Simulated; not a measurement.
Reactions of CH6SSn, SMILES `C[S][SnH3]`.

Program: an electronic-structure code. Geometries: PBE0-D4/def2-TZVP. ΔE: electronic, gas phase. CCSD(T)/CBS adds triple-zeta CCSD(T) − MP2 to the extrapolated MP2 energy (def2 sets, frozen cores). This one scheme is used for every species, atoms too. Functionals use def2-TZVPP. No spin–orbit coupling; open shells (•) take unrestricted orbitals. Spin–orbit coupling would lower the free atoms: a little for C, S; strongly for Sn. def2 core potentials past Kr. For Ge, Sn outer-core shells are correlated without core-valence functions, so the limit isn't a true one: a few kJ/mol of doubt a bond, and 10 to 20 or more in all where bonds break to atoms. Scalar relativity is left out up to krypton. One conformer a species, not always the lowest.

```tsv
reaction	CCSD(T)/CBS(def2) (kcal/mol)
`C[S][SnH3]` → C• + 6 H• + S• + Sn•	638.8
`C[S][SnH3]` + ethanol → `C[CH](O)[SnH3]` + CH₃SH	21.8
`C[S][SnH3]` → H• + `C[S][SnH2]`•	78.7
`C[S][SnH3]` + H₂S → `[SH][SnH3]` + CH₃SH	-0.5
`C[S][SnH3]` + `C#N` → `N#[C][SnH3]` + CH₃SH	6.9
`C[S][SnH3]` → `[CH2]` (triplet) + `[SH][SnH3]`	?
`C[S][SnH3]` + `C[CH2][Ge][OH]` → `C[CH2][Ge][O]C` + `[SH][SnH3]`	?
`C[S][SnH3]` + `[OH]`• → `C[S][SnH2]`• + H₂O	?
`C[S][SnH3]` + `F[C](F)F`• → `C[S][SnH2]`• + trifluoromethane	-35.7
`C[S][SnH3]` + `CC[Si]N` → `CC(C)[Si]N` + `[SH][SnH3]`	-2.6
```

Task: Fill in the missing values. (Estimate.)

Result: the program gave: `C[S][SnH3]` → `[CH2]` (triplet) + `[SH][SnH3]`: +100.3 kcal/mol; `C[S][SnH3]` + `C[CH2][Ge][OH]` → `C[CH2][Ge][O]C` + `[SH][SnH3]`: +8.6 kcal/mol; `C[S][SnH3]` + `[OH]`• → `C[S][SnH2]`• + H₂O: -47.8 kcal/mol.

Largest T1 diagnostic: 0.016, for `C[S][SnH2]`•.

Wall-clock times of runs on species here (2 to 14 atoms): PBE0-D4/def2-TZVPP single point (18 runs), 0.2 to 7.5 s each on 2 to 4 threads, plus one NVIDIA H100 GPU for one of the runs; PBE0-D4/def2-TZVP vibrational analysis (17 runs), 0.8 s to 4.2 min each on 2 to 4 threads, plus one NVIDIA H100 GPU for one of the runs. They ran on various AMD EPYC, Arm Neoverse and Intel Xeon processors (where recorded). Some hosts and some GPUs were shared, and the program was a development build.
